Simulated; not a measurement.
Results of a calculation; reference values are marked as such.
All-electron atom: Rn+ in [Hg] 6p5. Level of theory: scalar-relativistic Kohn-Sham, LDA (Slater exchange, VWN5 correlation), spin-polarised, spherical densities, finite nucleus; open shells are filled with parallel spins first (spin-orbit coupling, left out, can overturn this in heavy ions); Fermi nuclear charge, rms radius 5.6915 fm; hard spherical wall at 12 bohr (a radial shooting solver on a logarithmic mesh with Libxc functionals).

Normalised radial functions P(r) = r R(r), r in bohr:

```
   r/bohr * 5d down (the largest magnitude, 1.1, reaches the edge; | marks zero)
0.0009386                             *
 0.001282                             *
 0.001766                             *
 0.002413                             *
 0.003322                             *
 0.004539                             *
 0.006201                             *
 0.008539                             *
  0.01167                             *
  0.01607                             |*
  0.02195                             |*
  0.02998                             | *
  0.04129                             |   *
  0.05641                             |      *
  0.07769                             |        *
   0.1061                             |         *
    0.145                             |    *
   0.1997                        *    |
   0.2728               *             |
   0.3757                  *          |
   0.5132                             |   *
   0.7011                             |                    *
   0.9655                             |                          *
    1.319                             |                   *
    1.816                             |         *
    2.482                             |  *
     3.39                             |*
    4.669                             *
    6.378                             *
    8.784                             *
       12                             *
```

5d down: eigenvalue -55.708 eV, 2 radial nodes at r = 0.171, 0.480 bohr, <r> = 1.07 bohr, 90 % of the charge inside 1.59 bohr.

Time and hardware: the run behind this took 0.3 s on one thread (processor not recorded).
